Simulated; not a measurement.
Isolated molecules relaxed with PBE0-D4/def2-TZVP; ΔE leaves out vibrations. CCSD(T)/CBS is the MP2 limit (def2-TZVPP, def2-QZVPP) plus CCSD(T) − MP2 in def2-TZVPP, frozen cores. Functionals use def2-TZVPP. Each species was taken in one conformer, which may not be the lowest.

Consider the ligand exchange at the Si–C bond: `O[SiH2]/C=C\[SiH](O)O` + `N[SiH2][AlH2]` → `O[SiH2]N[SiH2][AlH2]` + `C=C[SiH](O)O`.

(1) Is it downhill or uphill in electronic energy at CCSD(T)/CBS, and by how much? (Best estimate.)

(2) What do these levels give: PBE-D4, r2SCAN-D4, ωB97X-V, ωB97M-V, PBE0, MP2/def2-TZVPP, SCS-MP2/def2-TZVPP, CCSD/def2-TZVPP, MP2/def2-QZVPP, HF/CBS(def2), MP2/CBS(def2), CCSD/CBS(def2)? (Best estimate.)

Largest T1 diagnostic among the species: 0.012.

Answers

(1) The calculation gave: Downhill: ΔE = -75.2 kJ/mol.

(2) The calculation gave: PBE-D4 -61.5, r2SCAN-D4 -69.0, ωB97X-V -72.1, ωB97M-V -72.5, PBE0 -69.3, MP2/def2-TZVPP -76.6, SCS-MP2/def2-TZVPP -79.3, CCSD/def2-TZVPP -77.7, MP2/def2-QZVPP -77.2, HF/CBS(def2) -92.4, MP2/CBS(def2) -76.8, CCSD/CBS(def2) -77.9 kJ/mol.

From PBE to PBE0 (25 % exact exchange), in def2-TZVPP and without D4, ΔE moves by −4.4 kJ/mol. The D4 term adds +5.5 kJ/mol with B3LYP and +3.1 kJ/mol with PBE0; it sums over pairs of atoms, weighted by their polarisabilities, and B3LYP, whose exchange is more repulsive, gets the larger term.

B3LYP here is the variant with VWN-RPA as its local correlation; programs differ in this.

Wall-clock times of runs on species here (9 to 15 atoms): PBE-D4/def2-TZVPP single point (4 runs), 2 to 6.5 s each on 2 to 4 threads, plus one NVIDIA H100 GPU for one of the runs; PBE0-D4/def2-TZVP vibrational analysis (2 runs), 69 s to 2.1 min each on 2 to 4 threads. They ran on various AMD EPYC and Arm Neoverse processors. The hosts and some GPUs were shared with other jobs. The program was a development build.
